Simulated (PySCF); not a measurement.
# Correlation energy of At⁺ (astatine, charge +1)

[Xe] 4f14 5d10 6s2 6p4, high-spin 3P determinant. All numbers are calculated (PySCF 2.14, scalar relativity through the core potential, in aug-cc-pVQZ-PP with one added diffuse shell each of s, p, d, f, g type with ECP60MDF (8s8p6d4f3g, 117 functions)). Frozen: 5s2 5p6 5d10; 6 electrons correlated.

MP2 pair energies summed by pair of shells (mhartree):

```
 pair  energy  share (%)
6p-6p  -40.22       46.5
6s-6p  -39.29       45.4
6s-6s   -7.00        8.1
```

Total MP2 correlation energy: -86.51 mhartree.

Same-spin part -18.57 and opposite-spin part -67.94 mhartree; SCS-MP2 scales them by 1/3 and 6/5 to -87.72 mhartree.

Spin-orbit coupling is strong in this species, so the high-spin LS determinant is a model state.
